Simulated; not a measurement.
Values are calculated unless marked as measured or tabulated.
Cl, 17 electrons, occupied as [Ne] 3s2 3p5.

Level of theory: Dirac Kohn-Sham, BLYP, spin-unpolarised, spherical densities, point nucleus; open shells are shared between the two j in proportion to 2j + 1 (a radial shooting solver on a logarithmic mesh with Libxc functionals).

Energy parts (eV):
part                      energy
total                 -12561.618
kinetic                12628.076
electron-nucleus      -29959.796
Hartree                 5539.541
exchange-correlation    -769.439

Orbitals (lengths in bohr, moments of r in powers of bohr; <r^-3> diverges for s and p1/2; r(90%) holds 90 % of the orbital's charge):
orbital,occ.,eigenvalue (eV),<r^4>,r(90%),<r^2>,<r^-3>,small-component weight
1s1/2,2,-2752.577,0.0003201,0.162,0.01113,-,3.66e-03
2s1/2,2,-252.5584,0.09962,0.696,0.2349,-,5.73e-04
2p1/2,2,-192.8324,0.09006,0.674,0.2051,-,5.52e-04
2p3/2,4,-191.1318,0.09189,0.678,0.2073,101.5,5.48e-04
3s1/2,2,-20.5417,12.93,2.33,2.741,-,9.12e-05
3p1/2,1.66667,-8.5425,33.73,2.94,4.110,-,6.60e-05
3p3/2,3.33333,-8.4169,34.59,2.96,4.159,7.559,6.54e-05

The highest occupied level is 3p3/2 at -8.417 eV. The density falls to 0.001 e/bohr^3 at r = 3.93 bohr. Summed over all electrons, <r^2> = 27.93 bohr^2, which gives a Langevin (diamagnetic) susceptibility term of -22.1 x 10^-6 cm^3/mol.

Timing: the calculation behind this needed 0.09 s of wall time on one thread (processor not recorded).
